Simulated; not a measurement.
Relaxation path of ClH3O2Si2 (drawn as O[Si@@H](Cl)O[SiH]). Level of theory: PBE0/def2-TZVP, restricted.

```xyz
8

Si     1.7599     1.3586    -0.0655
O     -0.0952    -1.4217    -0.4083
Cl    -2.2648    -0.2702     1.5029
Si    -0.6474     0.0784     0.2201
O      0.6148     0.8405     1.1069
H      2.5799     0.2156    -0.4955
H     -0.8384    -1.7420    -0.9789
H     -1.1090     0.9409    -0.8816
```
Charge 0, spin multiplicity 1.

Energy above the end point at the optimiser's evaluations (trial steps that it rejected included):

```json
[
 {"evaluation": "1", "kcal/mol": "25.07"},
 {"evaluation": "3", "kcal/mol": "9.86"},
 {"evaluation": "5", "kcal/mol": "3.40"},
 {"evaluation": "7", "kcal/mol": "1.78"},
 {"evaluation": "9", "kcal/mol": "1.66"},
 {"evaluation": "11", "kcal/mol": "1.49"},
 {"evaluation": "13", "kcal/mol": "1.26"},
 {"evaluation": "15", "kcal/mol": "1.22"},
 {"evaluation": "17", "kcal/mol": "1.17"},
 {"evaluation": "19", "kcal/mol": "1.05"},
 {"evaluation": "22", "kcal/mol": "0.92"},
 {"evaluation": "24", "kcal/mol": "0.74"},
 {"evaluation": "26", "kcal/mol": "0.50"},
 {"evaluation": "28", "kcal/mol": "0.27"},
 {"evaluation": "30", "kcal/mol": "0.20"},
 {"evaluation": "32", "kcal/mol": "0.25"},
 {"evaluation": "34", "kcal/mol": "0.04"},
 {"evaluation": "36", "kcal/mol": "0.02"},
 {"evaluation": "38", "kcal/mol": "0.00"},
 {"evaluation": "40", "kcal/mol": "0.00"}
]
```

Distances along the way (Å):

```
evaluation  O2–Si4  Si1–H6  Si4–O5
----------  ------  ------  ------
1             1.72    1.47    1.72
8             1.62    1.54    1.61
16            1.63    1.54    1.62
24            1.63    1.55    1.63
32            1.62    1.56    1.64
40            1.62    1.55    1.64
```

Outcome: the intended bonds are there; minimum (C1).
